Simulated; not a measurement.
The numbers below are computed, except where a source is named.
The mean radii <r> (bohr) of the occupied orbitals of an atom or ion are listed with their occupations. Code: a radial shooting solver on a logarithmic mesh with Libxc functionals. Model: scalar-relativistic Kohn-Sham, BLYP, spin-polarised, spherical densities, finite nucleus; Fermi nuclear charge, rms radius of each element as measured or else 0.836 A^(1/3) + 0.57 fm.

orbital  occ.      <r>
1s down     1  0.01366
1s up       1  0.01366
2s up       1  0.05733
2s down     1  0.05733
2p up       3  0.05340
2p down     3  0.05340
3s up       1   0.1479
3s down     1   0.1479
3p up       3   0.1521
3p down     3   0.1521
3d up       5   0.1383
3d down     5   0.1383
4s up       1   0.3203
4s down     1   0.3203
4p up       3   0.3450
4p down     3   0.3450
4d up       5   0.3580
4d down     5   0.3580
4f up       7   0.3546
4f down     7   0.3546
5s up       1   0.6676
5s down     1   0.6668
5p up       3   0.7519
5p down     3   0.7506
5d up       5   0.8844
5d down     5   0.8826
6s up       1    1.467
6s down     1    1.473
6p up       3    1.801
6p down     3    1.820
5f up       3    1.448
7s up       1    3.673
7s down     1    3.728

Name the element and its charge.

Answer. Z = 92, uranium, charge +1: U+ in [Hg] 5f3 6p(up 3, down 3) 7s2. The 1s radius gives Z: for a bare nucleus <r> = (2 gamma + 1)/(2Z) with gamma = sqrt(1 - (Z/c)^2), 0.01349 bohr for Z = 92, and screening makes it slightly larger (0.01366 here). The occupations add up to 91, and the charge is Z minus that.

The run behind this needed 0.26 s of wall time on one thread (processor not recorded).
